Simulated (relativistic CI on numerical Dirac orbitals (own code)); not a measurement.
# Electric-dipole transitions in No XVIII

Calculated at this level of theory: Dirac-Coulomb-Breit CI, orbitals from a KLI potential per configuration, model QED (radiative potential, 1s self-energy scaled to tabulated hydrogen-like ionisation energies), unscaled Slater integrals (own radial code, finite nucleus).

Configuration list (outside the closed core [Xe] 4f14 5d10): 5f5 6s2, 5f4 6s2 6p, 5f7, 5f5 6s 6p, 5f6 6s, 5f4 6s2 5g, 5f3 6s2 6p 7s, 5f3 6s2 7s2, 5f2 6s2 6p 7s2, 5f3 6s 6p 7s2, 5f2 6s2 5g 7s2. Double excitations out of closed p, d and f shells are left out; levels of such configurations are missing from the list, as are those of other unlisted configurations, and high levels can miss mixing partners.

```csv
λ vac (nm),Lower,Upper,A (s⁻¹),E lower (cm⁻¹),E upper (cm⁻¹)
51.755,5f5 6s2 6F°_3/2 [7],5f6 6s 8F_1/2 [397],3.13e+07,21568.6,214786.1
52.542,5f5 6s2 6F°_1/2 [8],5f6 6s 8F_1/2 [397],6.93e+07,24462.1,214786.1
54.106,5f4 6s2 6p 4G°_5/2 [9],5f5 6s 6p 8I_5/2 [394],2.52e+06,25336.7,210159.9
54.827,5f4 6s2 6p 6G°_3/2 [14],5f6 6s 8F_1/2 [397],1.14e+06,32394.3,214786.1
55.555,5f4 6s2 6p 4F°_3/2 [17],5f6 6s 8F_1/2 [397],8.20e+05,34784.4,214786.1
59.863,5f5 6s2 4F°_3/2 [30],5f6 6s 8F_1/2 [397],7.46e+06,47737.1,214786.1
61.191,5f5 6s2 2P°_1/2 [36],5f6 6s 8F_1/2 [397],1.17e+06,51363.8,214786.1
62.267,5f4 6s2 6p 6F°_5/2 [34],5f5 6s 6p 8I_5/2 [394],1.15e+05,49561.1,210159.9
63.539,5f4 6s2 6p 4D°_1/2 [42],5f6 6s 8F_1/2 [397],2.81e+06,57401.7,214786.1
65.033,5f4 6s2 6p 4D°_1/2 [51],5f6 6s 8F_1/2 [397],3.08e+04,61017.9,214786.1
65.150,5f4 6s2 6p 6F°_3/2 [53],5f6 6s 8F_1/2 [397],4.99e+05,61294.9,214786.1
65.443,5f5 6s2 4G°_7/2 [41],5f5 6s 6p 8I_5/2 [394],3.30e+04,57354.7,210159.9
66.475,5f5 6s2 2F°_5/2 [47],5f5 6s 6p 8I_5/2 [394],3.48e+04,59727.5,210159.9
66.479,5f5 6s2 4P°_3/2 [48],5f5 6s 6p 8I_5/2 [394],3.41e+03,59737.1,210159.9
67.072,5f5 6s2 2G°_7/2 [52],5f5 6s 6p 8I_5/2 [394],6.03e+04,61066.5,210159.9
67.175,5f4 6s2 6p 6F°_3/2 [53],5f5 6s 6p 8I_5/2 [394],2.48e+04,61294.9,210159.9
67.562,5f4 6s2 6p 2F°_5/2 [54],5f5 6s 6p 8I_5/2 [394],3.96e+05,62147.6,210159.9
67.988,5f4 6s2 6p 4F°_7/2 [56],5f5 6s 6p 8I_5/2 [394],9.93e+03,63075.3,210159.9
70.417,5f4 6s2 6p 4D°_3/2 [69],5f5 6s 6p 8I_5/2 [394],5.31e+03,68149.7,210159.9
70.700,5f4 6s2 6p 4H°_7/2 [73],5f5 6s 6p 8I_5/2 [394],6.98e+04,68716.7,210159.9
71.894,5f4 6s2 6p 6F°_3/2 [87],5f6 6s 8F_1/2 [397],1.57e+04,75691.5,214786.1
72.564,5f4 6s2 6p 4D°_1/2 [93],5f6 6s 8F_1/2 [397],3.12e+05,76975.8,214786.1
72.811,5f5 6s2 6P°_5/2 [81],5f5 6s 6p 8I_5/2 [394],1.09e+04,72818.8,210159.9
72.918,5f5 6s2 6P°_7/2 [82],5f5 6s 6p 8I_5/2 [394],6.65e+03,73018.6,210159.9
74.138,5f5 6s2 2D°_5/2 [85],5f5 6s 6p 8I_5/2 [394],3.29e+04,75276.2,210159.9
75.891,5f4 6s2 6p 4G°_5/2 [98],5f5 6s 6p 8I_5/2 [394],8.51e+04,78392.3,210159.9
76.545,5f5 6s2 2P°_3/2 [100],5f5 6s 6p 8I_5/2 [394],8.51e+02,79518.6,210159.9
78.770,5f5 6s2 4F°_5/2 [110],5f5 6s 6p 8I_5/2 [394],1.82e+04,83208.0,210159.9
79.189,5f4 6s2 6p 4F°_7/2 [113],5f5 6s 6p 8I_5/2 [394],5.01e+04,83879.5,210159.9
81.024,5f4 6s2 6p 4H°_7/2 [119],5f5 6s 6p 8I_5/2 [394],3.84e+04,86739.6,210159.9
81.847,5f4 6s2 6p 2F°_5/2 [122],5f5 6s 6p 8I_5/2 [394],3.24e+04,87981.2,210159.9
83.111,5f4 6s2 6p 6F°_5/2 [128],5f5 6s 6p 8I_5/2 [394],5.08e+03,89839.0,210159.9
85.711,5f5 6s2 4F°_7/2 [142],5f5 6s 6p 8I_5/2 [394],1.32e+03,93488.4,210159.9
91.304,5f4 6s2 6p 4D°_1/2 [179],5f6 6s 8F_1/2 [397],7.06e+03,105261.9,214786.1
91.338,5f4 6s2 6p 4G°_7/2 [164],5f5 6s 6p 8I_5/2 [394],9.78e+02,100676.2,210159.9
92.500,5f5 6s2 2F°_5/2 [168],5f5 6s 6p 8I_5/2 [394],2.34e+03,102051.3,210159.9
93.535,5f5 6s2 4F°_3/2 [189],5f6 6s 8F_1/2 [397],3.78e+04,107874.5,214786.1
99.706,5f4 6s2 6p 4G°_7/2 [195],5f5 6s 6p 8I_5/2 [394],2.69e+03,109865.5,210159.9
103.19,5f5 6s2 2F°_5/2 [208],5f5 6s 6p 8I_5/2 [394],1.27e+03,113254.6,210159.9
103.40,5f4 6s2 6p 2D°_3/2 [209],5f5 6s 6p 8I_5/2 [394],1.13e+02,113448.2,210159.9
103.97,5f5 6s2 2G°_7/2 [211],5f5 6s 6p 8I_5/2 [394],1.11e+03,113974.8,210159.9
104.86,5f5 6s2 4F°_7/2 [213],5f5 6s 6p 8I_5/2 [394],9.35e+02,114797.8,210159.9
110.17,5f4 6s2 6p 2F°_5/2 [226],5f5 6s 6p 8I_5/2 [394],1.17e+03,119388.3,210159.9
122.51,5f4 6s2 6p 2F°_5/2 [257],5f5 6s 6p 8I_5/2 [394],5.67e+02,128532.8,210159.9
123.85,5f4 6s2 6p 2F°_7/2 [261],5f5 6s 6p 8I_5/2 [394],1.34e+02,129415.2,210159.9
```

Terms are leading LS components. Brackets give the number of a level in order of energy, since labels repeat. The list gives strong lines, with weight on those to low levels, without lines whose two gauges differ by over a factor of 2.5, among the lowest 400 of 6777 levels, so that lines to higher ones, which can be the strongest, are missing. Levels whose partners in the same complex of configurations lie outside the list can be far off, and so can their lines. Rates are taken at the computed energies, electric ones in the length gauge.

At this charge transitions that keep the count of f electrons are usually good to a few per cent. Terms inside the open d or f shell come out 10 to 20 % too wide with unscaled integrals. Levels that differ in their count of f electrons can be misplaced by several ten thousand cm⁻¹, since the correlation energy of f electrons is missing or only estimated; rates across such gaps can be off by orders of magnitude. The computed lowest level isn't the tabulated ground level, which NIST ASD gives as 5f5 °; for such ions that label comes from theory and may be the wrong one.

LS names give the leading component of a level, which can be under half, so a name can repeat, a term be missing and a line seem to break the LS rules.

Time and hardware: the calculation behind this needed 11 s of wall time on one thread of Intel Xeon 6975P-C (Granite Rapids). The host was shared, so the time is rough.
